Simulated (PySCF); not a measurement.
# Spinor energies of At(66+) (astatine, charge +66)

Start: [Ar] 3d1; 3d5/2 filled at m_j = +5/2. Calculated with PySCF 2.14 in an uncontracted even-tempered set (15 s from 23 bohr⁻², ratio 2.8; 13 p from 29 bohr⁻², ratio 2.8; 8 d from 29 bohr⁻², ratio 2.8; 3 f from 90 bohr⁻², ratio 3): generalised Hartree-Fock with the X2C-1e Hamiltonian and a Gaussian nucleus; one run each with spin-orbit coupling (SO) screened by Boettger's factors, then bare. This is a chosen level, not necessarily the ground level.

```csv
spinor shell,electrons,"ε, screened SO (eV)","ε, bare SO (eV)",weight of nominal j (bare SO),"rms radius, bare SO (bohr)"
1s1/2,2,-101519.0,-101516.9,1.000,0.0172
2s1/2,2,-22723.2,-22722.7,1.000,0.0688
2p1/2,2,-22063.1,-22122.1,1.000,0.0578
3s1/2,2,-8832.4,-8832.2,1.000,0.170
3p1/2,2,-8564.2,-8579.2,1.000,0.160
3p3/2,4,-7880.6,-7876.3,1.000,0.175
3d5/2,1,-7430.4,-7422.8,1.000,0.152
```

**Question.** Where does 2p3/2 lie, and what is the 2p spin-orbit splitting (bare SO)?

**Answer.** At -19407.5 eV, 2714.6 eV above 2p1/2.

```csv
quantity,screened SO,bare SO
E (hartree),-18023.53211,-18025.79872
M_J,5/2,5/2
⟨J²⟩,8.750,8.750
⟨L²⟩,6.107,6.113
⟨S²⟩,0.857,0.863
```

Each row is a mean over spinors that exchange with the open shell spreads, by up to 32.020 eV (3p3/2).

Breit and QED terms are absent; they matter most for the inner s and p1/2 levels.

Densities and radii are taken from the X2C orbitals without a picture-change correction, which distorts them close to the nucleus.
